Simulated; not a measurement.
Results of a calculation; reference values are marked as such.
All-electron atom: Ru+ in [Kr] 4d7.

Level of theory: Dirac Kohn-Sham, PBEsol, spin-unpolarised, spherical densities, point nucleus; open shells are shared between the two j in proportion to 2j + 1; speed of light set to 171.295 atomic units (1.25 times the physical value, a model run) (a radial shooting solver on a logarithmic mesh with Libxc functionals).

Energy parts (Ry):
part                        energy
total                  -8992.26580
kinetic                 9216.82703
electron-nucleus      -21605.41450
Hartree                 3656.52873
exchange-correlation    -260.20706

Orbitals (lengths in bohr, moments of r in powers of bohr):
| orbital | occ. | eigenvalue (Ry) | <r^2> | small-component weight |
|---|---|---|---|---|
| 1s1/2 | 2 | -1594.866 | 0.001545 | 1.64e-02 |
| 2s1/2 | 2 | -228.1893 | 0.02562 | 3.37e-03 |
| 2p1/2 | 2 | -211.0278 | 0.01933 | 3.38e-03 |
| 2p3/2 | 4 | -205.0148 | 0.02019 | 3.30e-03 |
| 3s1/2 | 2 | -40.54393 | 0.1899 | 9.18e-04 |
| 3p1/2 | 2 | -33.85839 | 0.1866 | 8.84e-04 |
| 3p3/2 | 4 | -32.84062 | 0.1928 | 8.64e-04 |
| 3d3/2 | 4 | -20.82448 | 0.1755 | 7.92e-04 |
| 3d5/2 | 6 | -20.62059 | 0.1774 | 7.86e-04 |
| 4s1/2 | 2 | -6.01147 | 1.204 | 2.19e-04 |
| 4p1/2 | 2 | -4.02440 | 1.441 | 1.86e-04 |
| 4p3/2 | 4 | -3.86925 | 1.493 | 1.80e-04 |
| 4d3/2 | 2.8 | -0.93618 | 3.238 | 9.60e-05 |
| 4d5/2 | 4.2 | -0.92039 | 3.296 | 9.46e-05 |

The highest occupied level is 4d5/2 at -12.523 eV. The density falls to 0.001 e/bohr^3 at r = 3.81 bohr.

Cost: the run behind this took 0.16 s on one thread (processor not recorded).
